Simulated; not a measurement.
Rn4+, configuration [Hg] 6p2. All-electron calculation, scalar-relativistic Kohn-Sham, SCAN, spin-polarised, spherical densities, finite nucleus; open shells are filled with parallel spins first (spin-orbit coupling, left out, can overturn this in heavy ions); meta-GGA in the generalised Kohn-Sham scheme; Fermi nuclear charge, rms radius 5.6915 fm. Program: a radial shooting solver on a logarithmic mesh with Libxc functionals.

Unscreened Slater integrals over Kohn-Sham orbitals (eV). They are taken over the spin-up orbitals.

\begin{tabular}{lr}
integral & value \\ \hline
F0(6p,6p) & 11.780 \\
F2(6p,6p) & 6.5431 \\
F0(6p,6s) & 12.645 \\
G1(6p,6s) & 8.1622 \\
F0(6p,5d) & 14.205 \\
F2(6p,5d) & 4.8999 \\
G1(6p,5d) & 1.6928 \\
G3(6p,5d) & 1.5495 \\
F0(6p,5p) & 14.597 \\
F2(6p,5p) & 4.0418 \\
G0(6p,5p) & 0.71831 \\
G2(6p,5p) & 0.98836 \\
F0(6s,6s) & 13.864 \\
F0(6s,5d) & 16.267 \\
G2(6s,5d) & 3.1093 \\
F0(6s,5p) & 16.839 \\
G1(6s,5p) & 1.4111 \\
F0(5d,5d) & 22.957 \\
F2(5d,5d) & 12.132 \\
F4(5d,5d) & 8.1921 \\
F0(5d,5p) & 25.097 \\
F2(5d,5p) & 12.967 \\
G1(5d,5p) & 16.011 \\
G3(5d,5p) & 10.043 \\
F0(5p,5p) & 28.120 \\
F2(5p,5p) & 15.210 \\
\end{tabular}

Derived for the open shells (J is the average intra-shell exchange parameter used in DFT+U). 6p: J = F2/5 = 1.309 eV.

Run time: the run behind this took 0.49 s on one thread (processor not recorded).
